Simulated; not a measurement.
The rutherfordium ion Rf88+, 16 electrons, occupied as [Ne] 3s2 3p4.

Method: scalar-relativistic Kohn-Sham, LDA (Slater exchange, Perdew-Wang correlation), spin-polarised, spherical densities, point nucleus; open shells are filled with parallel spins first (spin-orbit coupling, left out, can overturn this in heavy ions); computed with a radial shooting solver on a logarithmic mesh with Libxc functionals.

Energy parts (hartree):
total: -27572.6829
kinetic: 37213.5085
electron-nucleus: -66551.8889
Hartree: 2015.4190
exchange-correlation: -249.7214

Orbitals (lengths in bohr, moments of r in powers of bohr; r(max) is where P^2 peaks; r(90%) holds 90 % of the orbital's charge):
| orbital | occ. | eigenvalue (hartree) | <r> | r(max) | r(90%) |
|---|---|---|---|---|---|
| 1s up | 1 | -6138.991 | 0.01119 | 0.006314 | 0.0211 |
| 1s down | 1 | -6138.523 | 0.01119 | 0.006313 | 0.0211 |
| 2s up | 1 | -1457.107 | 0.04664 | 0.03920 | 0.0733 |
| 2s down | 1 | -1456.723 | 0.04664 | 0.03920 | 0.0733 |
| 2p up | 3 | -1211.711 | 0.04527 | 0.03500 | 0.0742 |
| 2p down | 3 | -1211.234 | 0.04526 | 0.03501 | 0.0742 |
| 3s up | 1 | -576.7768 | 0.1155 | 0.1089 | 0.169 |
| 3s down | 1 | -575.6603 | 0.1155 | 0.1089 | 0.169 |
| 3p up | 3 | -507.0944 | 0.1202 | 0.1135 | 0.179 |
| 3p down | 1 | -505.9877 | 0.1202 | 0.1135 | 0.179 |

The highest occupied level is 3p down at -13768.6 eV. For comparison, the ionisation energy in NIST's Atomic Spectra Database is 13400 eV (theoretical). In exact Kohn-Sham theory the highest level is minus the ionisation energy, but local and semilocal functionals leave it too shallow, through self-interaction and a potential that decays too fast; potentials with the right tail come closer. The density falls to 0.001 e/bohr^3 at r = 0.39 bohr. Summed over all electrons, <r^2> = 0.1182 bohr^2, which gives a Langevin (diamagnetic) susceptibility term of -0.0936 x 10^-6 cm^3/mol. Spin moment in Bohr magnetons: 2.

Run time: the calculation behind this needed 0.17 s (wall time) on one thread (processor not recorded).
